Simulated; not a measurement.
`FC1OCC1=[Se]` → `CC1(F)OC1=[Se]`  (isomerisation)

Isolated molecules relaxed with PBE0-D4/def2-TZVP; ΔE leaves out vibrations. CCSD(T)/CBS is the MP2 limit (def2-TZVPP, def2-QZVPP) plus CCSD(T) − MP2 in def2-TZVPP, frozen cores. DFT in def2-TZVPP. B3LYP here is the variant with VWN-RPA as its local correlation; programs differ in this. For Se outer-core shells are correlated without core-valence functions, which leaves a few kJ/mol of doubt a bond. Scalar relativity is left out up to krypton.

Is it downhill or uphill in electronic energy at CCSD(T)/CBS, and by how much? (Estimate.)

The calculation gave: Downhill: ΔE = -24.3 kJ/mol.

What do these levels give: PBE-D4, B3LYP-D4, ωB97X-V, r2SCAN, PBE0, MP2/def2-TZVPP, SCS-MP2/def2-TZVPP, CCSD/def2-TZVPP, CCSD(T)/def2-TZVPP, HF/def2-QZVPP, MP2/def2-QZVPP, CCSD/CBS(def2)? (Best estimate.)

The program gave: PBE-D4 -44.1, B3LYP-D4 -33.5, ωB97X-V -29.4, r2SCAN -48.2, PBE0 -35.3, MP2/def2-TZVPP -34.9, SCS-MP2/def2-TZVPP -27.8, CCSD/def2-TZVPP -19.0, CCSD(T)/def2-TZVPP -23.9, HF/def2-QZVPP -13.4, MP2/def2-QZVPP -35.2, CCSD/CBS(def2) -19.4 kJ/mol.

Largest T1 diagnostic among the species: 0.015.

In def2-TZVPP, CCSD(T) changes the Hartree–Fock value by −11.0 kJ/mol (the triples alone add −4.9 kJ/mol) and MP2 changes it by −22.0 kJ/mol. From PBE to PBE0 (25 % exact exchange), in def2-TZVPP and without D4, ΔE moves by +10.1 kJ/mol.

Wall-clock times of runs on species here (9 atoms): PBE-D4/def2-TZVPP single point (2 runs), 2.6 to 3.4 s each; B3LYP-D4/def2-TZVPP single point (2 runs), 4.8 to 6.5 s each; PBE0-D4/def2-TZVP relaxation (2 runs), 25 to 43 s each; CCSD(T)/def2-TZVPP single point (2 runs), 4.3 to 6.4 min each. They ran on 4 threads of Arm Neoverse V1 or Arm Neoverse V2. The hosts were shared, and the program was a development build.
